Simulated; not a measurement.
Values are calculated unless marked as measured or tabulated.
Ce2+, 56 electrons, occupied as [Xe] 4f(up 1.75, down 0.25) (fractional occupations, a model configuration).

Code: a radial shooting solver on a logarithmic mesh with Libxc functionals. Model: scalar-relativistic Kohn-Sham, r2SCAN, spin-polarised, spherical densities, finite nucleus; meta-GGA in the generalised Kohn-Sham scheme; Fermi nuclear charge, rms radius 4.8771 fm.

Energy parts (eV):
| part | energy |
|---|---|
| total | -241107.34 |
| kinetic | 255540.68 |
| electron-nucleus | -583639.27 |
| Hartree | 92700.83 |
| exchange-correlation | -5709.58 |

Orbitals (lengths in bohr, moments of r in powers of bohr; r(max) is where P^2 peaks):
| orbital | occ. | eigenvalue (eV) | r(max) | <r^4> |
|---|---|---|---|---|
| 1s up | 1 | -40339.73 | 0.01574 | 1.778e-06 |
| 1s down | 1 | -40339.73 | 0.01574 | 1.778e-06 |
| 2s down | 1 | -6483.054 | 0.08902 | 0.0002932 |
| 2s up | 1 | -6483.042 | 0.08902 | 0.0002932 |
| 2p down | 3 | -5803.730 | 0.07169 | 0.0002149 |
| 2p up | 3 | -5803.722 | 0.07169 | 0.0002149 |
| 3s up | 1 | -1407.029 | 0.2543 | 0.01184 |
| 3s down | 1 | -1406.624 | 0.2542 | 0.01183 |
| 3p up | 3 | -1189.718 | 0.2490 | 0.01241 |
| 3p down | 3 | -1189.310 | 0.2489 | 0.01239 |
| 3d up | 5 | -881.3109 | 0.2055 | 0.01035 |
| 3d down | 5 | -880.9875 | 0.2054 | 0.01033 |
| 4s up | 1 | -292.6317 | 0.5938 | 0.3086 |
| 4s down | 1 | -291.3641 | 0.5936 | 0.3082 |
| 4p up | 3 | -221.5045 | 0.6200 | 0.4069 |
| 4p down | 3 | -220.1947 | 0.6197 | 0.4064 |
| 4d up | 5 | -118.8717 | 0.6541 | 0.7000 |
| 4d down | 5 | -117.4992 | 0.6538 | 0.7010 |
| 5s up | 1 | -51.3886 | 1.391 | 10.61 |
| 5s down | 1 | -50.5206 | 1.396 | 10.95 |
| 5p up | 3 | -34.0879 | 1.571 | 19.58 |
| 5p down | 3 | -33.4097 | 1.579 | 20.21 |
| 4f up | 1.75 | -12.7947 | 0.7252 | 11.69 |
| 4f down | 0.25 | -11.5266 | 0.7257 | 13.43 |

The highest occupied level is 4f down at -11.527 eV. The density falls to 0.001 e/bohr^3 at r = 3.66 bohr.

Time and hardware: the run behind this took 0.22 s of wall time on one thread (processor not recorded).
